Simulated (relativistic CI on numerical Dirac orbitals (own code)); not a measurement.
Radial Dirac CI calculation of Cs12+.

Command:

```sh
python run_levels.py task.json out
```

Input:

```
atom Cs  Z=55  charge=12  electrons=43
nucleus A=133  rms_radius_fm=4.8041
hamiltonian dirac-coulomb  breit=on  qed=on  c_scale=2
orbitals kli  potential=per-configuration
slater_scale 1
correlation none
mixing on
grid step=0.02 r_max=15.5
scf mixing=0.05 start=green max_iterations=150 tolerance=2e-08 node_fill=0.05
configurations
  [Kr] 4d7
  [Ar] 3d10 4s2 4p5 4d8
  [Ar] 3d10 4s2 4p4 4d9
  [Kr] 4d6 5s
  [Ar] 3d10 4s 4p6 4d8
end
```

Output:

```
SCF 1: [Kr] 4d7
 iter      energy (Ha)   residual   last orbital (Ha)
    1     -7485.381892   4.35e+00    -20.11710
    2     -7495.015080   4.08e+00    -19.35585
    3     -7562.284828   3.81e-01    -10.72202
    4     -7562.760133   1.81e-01    -11.20661
    5     -7562.807648   4.29e-02    -10.80571
    6     -7562.812867   1.88e-02    -10.81372
    7     -7562.813476   1.06e-03    -10.77121
    8     -7562.813518   7.06e-04    -10.77126
    9     -7562.813558   1.78e-05    -10.77288
   10     -7562.813560   3.21e-05    -10.77298
   11     -7562.813559   4.85e-07    -10.77291
   12     -7562.813559   1.05e-07    -10.77291
   13     -7562.813559   4.91e-09    -10.77291
SCF 2: [Ar] 3d10 4s2 4p5 4d8
 iter      energy (Ha)   residual   last orbital (Ha)
    1     -7481.203333   4.36e+00    -20.11710
    2     -7490.951603   4.09e+00    -19.35233
    3     -7558.823823   3.90e-01    -10.70054
    4     -7559.321613   1.81e-01    -11.18312
    5     -7559.368221   5.26e-02    -10.80745
    6     -7559.375959   2.04e-02    -10.80766
    7     -7559.376725   7.47e-04    -10.76162
    8     -7559.376766   7.00e-04    -10.76076
    9     -7559.376805   1.74e-05    -10.76251
   10     -7559.376806   3.44e-05    -10.76256
   11     -7559.376805   1.87e-07    -10.76249
   12     -7559.376805   1.18e-07    -10.76249
   13     -7559.376805   1.05e-09    -10.76249
SCF 3: [Ar] 3d10 4s2 4p4 4d9
 iter      energy (Ha)   residual   last orbital (Ha)
    1     -7476.940823   4.38e+00    -20.11710
    2     -7486.806327   4.10e+00    -19.34882
      ... 24 steps not shown
SCF 5: [Ar] 3d10 4s 4p6 4d8
 iter      energy (Ha)   residual   last orbital (Ha)
    1     -7478.734305   4.36e+00    -20.11710
    2     -7488.544858   4.09e+00    -19.35293
    3     -7556.728729   3.93e-01    -10.72562
    4     -7557.233569   1.84e-01    -11.21371
    5     -7557.279701   6.08e-02    -10.84574
    6     -7557.289827   2.11e-02    -10.83742
    7     -7557.290592   8.24e-04    -10.78972
    8     -7557.290628   9.33e-04    -10.78853
    9     -7557.290678   1.27e-04    -10.79021
   10     -7557.290685   2.69e-05    -10.79059
   11     -7557.290684   2.29e-06    -10.79054
   12     -7557.290684   1.02e-07    -10.79053
   13     -7557.290684   9.46e-08    -10.79053
   14     -7557.290684   5.79e-10    -10.79053
orbital energies (Ha): 3p3/2 -43.9895  3d3/2 -35.2193  3d5/2 -35.0868  4s -15.7539  4p1/2 -13.9823  4p3/2 -13.8569  4d3/2 -10.7976  4d5/2 -10.7729
configuration averages (Ha): Dirac-Coulomb, Breit, QED
  4s2 4p6 4d7                  -7562.813559    1.482659    2.886592
  4s2 4p5 4d8                  -7559.376805    1.480276    2.885999
  4s2 4p4 4d9                  -7555.871582    1.477901    2.885404
  4s2 4p6 4d6 5s               -7559.251306    1.482925    2.888947
  4s 4p6 4d8                   -7557.290684    1.480932    2.879892
levels: no., configuration, term, J, E (cm-1), weight
   1 4s2 4p6 4d7            4F   9/2              0.0  0.99
   2 4s2 4p6 4d7            4F   7/2           3390.2  1.00
   3 4s2 4p6 4d7            4F   5/2           5641.5  0.99
   4 4s2 4p6 4d7            4F   3/2           7098.3  0.98
   5 4s2 4p6 4d7            4P   3/2          25068.4  0.73
   6 4s2 4p6 4d7            4P   5/2          25441.9  0.98
   7 4s2 4p6 4d7            4P   1/2          27575.2  0.89
   8 4s2 4p6 4d7            2G   9/2          28908.0  0.93
   9 4s2 4p6 4d7            2G   7/2          32129.3  0.99
  10 4s2 4p6 4d7            2P   3/2          33094.0  0.56
  11 4s2 4p6 4d7            2P   1/2          35817.5  0.88
  12 4s2 4p6 4d7            2D   5/2          37839.7  0.97
  13 4s2 4p6 4d7            2H   11/2         40136.0  1.00
  14 4s2 4p6 4d7            2D   3/2          43244.3  0.79
lowest total energy -7558.620845 Ha
end: converged
```

Against the reference input this run has: SCF mixing 0.05, speed of light × 2, grid step 0.02. The reference run ends at -7730.825576 Ha with Breit and QED terms. With a changed speed of light or nuclear radius the levels are not those of the real ion, and the QED model is not rescaled.

Run time about 0.23 s of CPU on one thread of Intel Xeon Platinum 8488C (shared host).
